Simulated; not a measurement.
# Nudged elastic band run: H$_{8}$O$_{2}$Si$_{2}$

Input:

```yaml
crystal:
  periodic: [false, false, false]
  atoms:
    - { symbol: Si, position_ang: [0.027868, 0.280634, 0.146508] }
    - { symbol: H, position_ang: [-0.125785, 0.402, 1.643409] }
    - { symbol: H, position_ang: [1.471193, 0.393717, -0.233472] }
    - { symbol: Si, position_ang: [-1.25217, 2.002843, -0.868681] }
    - { symbol: H, position_ang: [-2.72141, 1.764183, -0.610209] }
    - { symbol: H, position_ang: [-0.88948, 3.353198, -0.302719] }
    - { symbol: H, position_ang: [-1.044276, 2.028024, -2.361764] }
    - { symbol: O, position_ang: [-0.522833, -1.234258, -0.43969] }
    - { symbol: H, position_ang: [-1.490972, -1.3054, -0.51643] }
    - { symbol: O, position_ang: [1.424314, -2.400479, 1.287842] }
    - { symbol: H, position_ang: [0.737097, -2.411587, 0.587901] }
    - { symbol: H, position_ang: [0.883255, -2.413076, 2.099504] }
basis:
  gaussian: { orbitals: def2-SVP }
hamiltonian:
  xc: revpbe
neb:
  order_check: false
  images: 7
  f_tol: 0.05
  max_iterations: 60
  final_atoms:
    - { symbol: Si, position_ang: [0.34210287, -0.25713016, -0.84354341] }
    - { symbol: H, position_ang: [-0.7721281, -1.29655949, 3.63050841] }
    - { symbol: H, position_ang: [1.49969004, -0.17058339, -1.79975366] }
    - { symbol: Si, position_ang: [-0.91514049, 1.73845033, -0.6724572] }
    - { symbol: H, position_ang: [-2.12679549, 1.50877676, 0.1974782] }
    - { symbol: H, position_ang: [-0.10135851, 2.86050671, -0.08171563] }
    - { symbol: H, position_ang: [-1.39626007, 2.15899032, -2.03845802] }
    - { symbol: O, position_ang: [-0.57734805, -1.52886436, -1.47645653] }
    - { symbol: H, position_ang: [-1.43205956, -1.66557923, -1.0290299] }
    - { symbol: O, position_ang: [0.8821992, -0.54482465, 0.73743164] }
    - { symbol: H, position_ang: [1.52188075, -1.27577657, 0.82334994] }
    - { symbol: H, position_ang: [-0.42798157, -1.06760727, 2.98484515] }
  initial_path:
    images:
      - { positions_ang: [[0.027868, 0.280634, 0.146508], [-0.125785, 0.402, 1.643409], [1.471193, 0.393717, -0.233472], [-1.25217, 2.002843, -0.868681], [-2.72141, 1.764183, -0.610209], [-0.88948, 3.353198, -0.302719], [-1.044276, 2.028024, -2.361764], [-0.522833, -1.234258, -0.43969], [-1.490972, -1.3054, -0.51643], [1.424314, -2.400479, 1.287842], [0.737097, -2.411587, 0.587901], [0.883255, -2.413076, 2.099504]] }
      - { positions_ang: [[0.0207001, 0.21029813, 0.10854428], [-0.08592623, 0.3036762, 1.68363193], [1.44501727, 0.29386194, -0.30451583], [-1.20343303, 1.95432969, -0.83503358], [-2.65312028, 1.69216275, -0.71449163], [-0.92004233, 3.2264487, -0.15397757], [-0.88521026, 2.0952052, -2.25815384], [-0.59335615, -1.26896391, -0.46536919], [-1.42961126, -1.43751095, -0.32711519], [1.32864491, -2.19250643, 1.11772758], [0.67092917, -2.40869069, 0.57543332], [0.80220909, -2.00851162, 2.00551871]] }
      - { positions_ang: [[0.0135322, 0.13996226, 0.07058057], [-0.04606746, 0.20535239, 1.72385485], [1.41884153, 0.19400688, -0.37555967], [-1.15469606, 1.90581638, -0.80138615], [-2.58483057, 1.6201425, -0.81877425], [-0.95060465, 3.09969939, -0.00523613], [-0.72614452, 2.16238641, -2.15454368], [-0.66387929, -1.30366983, -0.49104838], [-1.36825051, -1.5696219, -0.13780037], [1.23297583, -1.98453386, 0.94761316], [0.60476134, -2.40579439, 0.56296563], [0.72116317, -1.60394724, 1.91153341]] }
      - { positions_ang: [[0.0063643, 0.06962638, 0.03261685], [-0.00620869, 0.10702859, 1.76407778], [1.3926658, 0.09415182, -0.4466035], [-1.10595909, 1.85730308, -0.76773873], [-2.51654085, 1.54812225, -0.92305688], [-0.98116698, 2.97295009, 0.1435053], [-0.56707878, 2.22956761, -2.05093351], [-0.73440244, -1.33837574, -0.51672757], [-1.30688977, -1.70173285, 0.05151444], [1.13730674, -1.77656128, 0.77749874], [0.53859351, -2.40289808, 0.55049795], [0.64011726, -1.19938286, 1.81754812]] }
      - { positions_ang: [[-0.00080361, -0.00070949, -0.00534686], [0.03365009, 0.00870479, 1.80430071], [1.36649006, -0.00570324, -0.51764733], [-1.05722212, 1.80878977, -0.7340913], [-2.44825113, 1.476102, -1.02733951], [-1.01172931, 2.84620078, 0.29224674], [-0.40801305, 2.29674881, -1.94732335], [-0.80492559, -1.37308165, -0.54240676], [-1.24552903, -1.8338438, 0.24082926], [1.04163765, -1.56858871, 0.60738432], [0.47242568, -2.40000178, 0.53803027], [0.55907135, -0.79481848, 1.72356282]] }
      - { positions_ang: [[0.08492301, -0.06481465, -0.214896], [-0.16779446, -0.31761128, 2.26085263], [1.39979005, -0.04692328, -0.83817391], [-1.02170171, 1.79120491, -0.71868278], [-2.36788722, 1.48427069, -0.72113508], [-0.78413661, 2.84977727, 0.19875615], [-0.6550748, 2.26230919, -1.97010702], [-0.7480312, -1.41202733, -0.7759192], [-1.29216166, -1.79177766, -0.07663553], [1.00177804, -1.3126477, 0.63989615], [0.73478944, -2.11894547, 0.60936019], [0.31230812, -0.86301567, 2.0388834]] }
      - { positions_ang: [[0.17064963, -0.12891982, -0.42444513], [-0.36923901, -0.64392735, 2.71740456], [1.43309005, -0.08814332, -1.1587005], [-0.98618131, 1.77362005, -0.70327425], [-2.28752331, 1.49243938, -0.41493065], [-0.55654391, 2.85335375, 0.10526556], [-0.90213656, 2.22786956, -1.99289069], [-0.69113682, -1.450973, -1.00943164], [-1.33879429, -1.74971152, -0.39410032], [0.96191842, -1.05670668, 0.67240798], [0.99715321, -1.83788917, 0.6806901], [0.06554489, -0.93121287, 2.35420399]] }
      - { positions_ang: [[0.25637625, -0.19302499, -0.63399427], [-0.57068355, -0.97024342, 3.17395649], [1.46639004, -0.12936336, -1.47922708], [-0.9506609, 1.75603519, -0.68786573], [-2.2071594, 1.50060807, -0.10872623], [-0.32895121, 2.85693023, 0.01177496], [-1.14919831, 2.19342994, -2.01567435], [-0.63424244, -1.48991868, -1.24294409], [-1.38542693, -1.70764538, -0.71156511], [0.92205881, -0.80076566, 0.70491981], [1.25951698, -1.55683287, 0.75202002], [-0.18121834, -0.99941007, 2.66952457]] }
      - { positions_ang: [[0.34210287, -0.25713016, -0.84354341], [-0.7721281, -1.29655949, 3.63050841], [1.49969004, -0.17058339, -1.79975366], [-0.91514049, 1.73845033, -0.6724572], [-2.12679549, 1.50877676, 0.1974782], [-0.10135851, 2.86050671, -0.08171563], [-1.39626007, 2.15899032, -2.03845802], [-0.57734805, -1.52886436, -1.47645653], [-1.43205956, -1.66557923, -1.0290299], [0.8821992, -0.54482465, 0.73743164], [1.52188075, -1.27577657, 0.82334994], [-0.42798157, -1.06760727, 2.98484515]] }
```

Run as:

```bash
$ dft run input.yaml --threads 2 --pin off --max-ram 3072MiB --backend cpu --events-out ev --progress --plain --runs-dir out
```

Output, in part (warnings, iteration lines, the closing report on the highest movable image, with atoms numbered from 0):

```
NEB end point (image 0): max|allowed force component| = 1.463e-2 eV/Å (the criterion of neb.relax_end_points is 1.000e-2)
NEB end point (image 8): max|allowed force component| = 1.176e-2 eV/Å (the criterion of neb.relax_end_points is 1.000e-2)
NEB iter   1: max|band force component| = 1.915e1 eV/Å  barrier→ = 3.9453 eV  barrier← = 4.5847 eV  Δτ_max = 0.2000 Å  (243 SCF iters)
NEB iter   2: max|band force component| = 2.884e0 eV/Å  barrier→ = 2.4635 eV  barrier← = 3.1029 eV  Δτ_max = 0.2000 Å  (238 SCF iters)
NEB iter   3: max|band force component| = 2.222e0 eV/Å  barrier→ = 1.7615 eV  barrier← = 2.4009 eV  Δτ_max = 0.2000 Å  (213 SCF iters)
NEB iter   4: max|band force component| = 1.410e0 eV/Å  barrier→ = 1.5019 eV  barrier← = 2.1413 eV  Δτ_max = 0.2000 Å  (205 SCF iters)
NEB iter   5: max|band force component| = 2.081e0 eV/Å  barrier→ = 1.5949 eV  barrier← = 2.2343 eV  Δτ_max = 0.1007 Å  (209 SCF iters)
NEB iter   6: max|band force component| = 6.143e-1 eV/Å  barrier→ = 1.4993 eV  barrier← = 2.1387 eV  Δτ_max = 0.2000 Å  (196 SCF iters)
NEB iter   7: max|band force component| = 2.806e0 eV/Å  barrier→ = 1.2794 eV  barrier← = 1.9188 eV  Δτ_max = 0.1000 Å  (212 SCF iters)
NEB iter   8: max|band force component| = 7.421e-1 eV/Å  barrier→ = 1.2435 eV  barrier← = 1.8829 eV  CI = image 3  Δτ_max = 0.1991 Å  (198 SCF iters)
NEB iter   9: max|band force component| = 5.678e-1 eV/Å  barrier→ = 1.4534 eV  barrier← = 2.0928 eV  CI = image 3  Δτ_max = 0.1986 Å  (193 SCF iters)
NEB iter  10: max|band force component| = 6.097e-1 eV/Å  barrier→ = 1.5539 eV  barrier← = 2.1933 eV  CI = image 3  Δτ_max = 0.1009 Å  (199 SCF iters)
NEB iter  11: max|band force component| = 3.237e-1 eV/Å  barrier→ = 1.4869 eV  barrier← = 2.1263 eV  CI = image 3  Δτ_max = 0.1007 Å  (197 SCF iters)
NEB iter  12: max|band force component| = 2.365e-1 eV/Å  barrier→ = 1.4545 eV  barrier← = 2.0939 eV  CI = image 3  Δτ_max = 0.1010 Å  (200 SCF iters)
NEB iter  13: max|band force component| = 3.205e-1 eV/Å  barrier→ = 1.4287 eV  barrier← = 2.0681 eV  CI = image 3  Δτ_max = 0.0503 Å  (198 SCF iters)
NEB iter  14: max|band force component| = 2.587e-1 eV/Å  barrier→ = 1.4218 eV  barrier← = 2.0612 eV  CI = image 3  Δτ_max = 0.0503 Å  (204 SCF iters)
NEB iter  15: max|band force component| = 2.365e-1 eV/Å  barrier→ = 1.4128 eV  barrier← = 2.0522 eV  CI = image 3  Δτ_max = 0.1010 Å  (200 SCF iters)
NEB iter  16: max|band force component| = 2.046e-1 eV/Å  barrier→ = 1.3971 eV  barrier← = 2.0365 eV  CI = image 3  Δτ_max = 0.1009 Å  (198 SCF iters)
NEB iter  17: max|band force component| = 1.867e-1 eV/Å  barrier→ = 1.3835 eV  barrier← = 2.0229 eV  CI = image 3  Δτ_max = 0.1008 Å  (192 SCF iters)
NEB iter  18: max|band force component| = 1.957e-1 eV/Å  barrier→ = 1.3751 eV  barrier← = 2.0145 eV  CI = image 3  Δτ_max = 0.0503 Å  (193 SCF iters)
NEB iter  19: max|band force component| = 1.791e-1 eV/Å  barrier→ = 1.3708 eV  barrier← = 2.0102 eV  CI = image 3  Δτ_max = 0.0504 Å  (196 SCF iters)
NEB iter  20: max|band force component| = 1.512e-1 eV/Å  barrier→ = 1.3687 eV  barrier← = 2.0081 eV  CI = image 3  Δτ_max = 0.0499 Å  (196 SCF iters)
NEB iter  21: max|band force component| = 1.325e-1 eV/Å  barrier→ = 1.3676 eV  barrier← = 2.0070 eV  CI = image 3  Δτ_max = 0.0500 Å  (200 SCF iters)
NEB iter  22: max|band force component| = 8.840e-2 eV/Å  barrier→ = 1.3669 eV  barrier← = 2.0064 eV  CI = image 3  Δτ_max = 0.0500 Å  (196 SCF iters)
NEB iter  23: max|band force component| = 8.255e-2 eV/Å  barrier→ = 1.3667 eV  barrier← = 2.0061 eV  CI = image 3  Δτ_max = 0.0500 Å  (205 SCF iters)
NEB iter  24: max|band force component| = 7.411e-2 eV/Å  barrier→ = 1.3664 eV  barrier← = 2.0058 eV  CI = image 3  Δτ_max = 0.0500 Å  (200 SCF iters)
NEB iter  25: max|band force component| = 8.346e-2 eV/Å  barrier→ = 1.3660 eV  barrier← = 2.0054 eV  CI = image 3  Δτ_max = 0.0250 Å  (204 SCF iters)
NEB iter  26: max|band force component| = 6.629e-2 eV/Å  barrier→ = 1.3658 eV  barrier← = 2.0052 eV  CI = image 3  Δτ_max = 0.0250 Å  (203 SCF iters)
NEB iter  27: max|band force component| = 5.649e-2 eV/Å  barrier→ = 1.3654 eV  barrier← = 2.0048 eV  CI = image 3  Δτ_max = 0.0250 Å  (202 SCF iters)
NEB iter  28: max|band force component| = 4.401e-2 eV/Å  barrier→ = 1.3652 eV  barrier← = 2.0046 eV  CI = image 3  Δτ_max = 0.0000 Å  (399 SCF iters)
Total energy: -19966.00350079 eV, -733.7370952107 hartree
Atom 0 at    -0.019192    -0.433078    -0.306352 Å, force    -0.011332     0.017633    -0.002586 eV/Å
Atom 1 at    -1.009600    -0.533383     1.232979 Å, force     0.002650    -0.013414    -0.004056 eV/Å
Atom 2 at     1.190090    -0.523699    -1.217634 Å, force     0.003149     0.002464    -0.003957 eV/Å
Atom 3 at    -0.837090     1.781879    -0.505025 Å, force     0.004976     0.007003    -0.012064 eV/Å
Atom 4 at    -2.336876     1.790063    -0.345862 Å, force    -0.001121    -0.002826    -0.000711 eV/Å
Atom 5 at    -0.243073     2.606181     0.611935 Å, force     0.000681    -0.003054     0.000579 eV/Å
Atom 6 at    -0.480856     2.436024    -1.818141 Å, force    -0.001676     0.003440     0.002927 eV/Å
Atom 7 at    -0.849625    -1.782053    -0.914237 Å, force     0.001011    -0.006630     0.011648 eV/Å
Atom 8 at    -1.691161    -1.927076    -0.441842 Å, force     0.000015    -0.000255    -0.000407 eV/Å
Atom 9 at     1.125909    -0.673447     1.250002 Å, force     0.026918    -0.006206     0.001169 eV/Å
Atom 10 at     1.591069    -1.536717     1.247896 Å, force    -0.002478    -0.005166    -0.003688 eV/Å
Atom 11 at     0.057208    -0.744895     1.638478 Å, force    -0.022792     0.007010     0.011146 eV/Å
Dipole moment:     0.098368    -0.331596     0.337102 e Å
```

It converged. Neighbouring images differ by up to 1.6 eV, so the band resolves the path poorly. A vibrational analysis at the climbing image gives one clearly imaginary mode, 989i cm⁻¹: a first-order saddle point. The orbitals stay closed-shell, which can raise the energy where a bond breaks towards radicals; this wasn't checked here.

Final band (atoms are numbered from 1 in the order of the input):

```tsv
image	path coordinate (Å)	energy (kcal/mol)	Si1–H2 (Å)	O10–H12 (Å)	Si1–O10 (Å)
0	0.00	0.0	1.51	0.98	3.23
1	2.13	3.6	1.51	0.98	3.40
2	4.26	5.2	1.52	0.98	3.36
3	6.38	31.5	1.83	1.14	1.95
4	7.45	-5.0	2.68	1.92	1.71
5	8.52	-13.4	3.64	2.45	1.70
6	9.59	-14.5	4.23	2.62	1.70
7	10.65	-14.6	4.59	2.65	1.69
8	11.72	-14.7	4.73	2.65	1.70
```

Time of the run: 3.9 min on 2 threads of Intel(R) Xeon(R) Platinum 8488C (Sapphire Rapids) (shared host), peak memory 0.17 GiB.
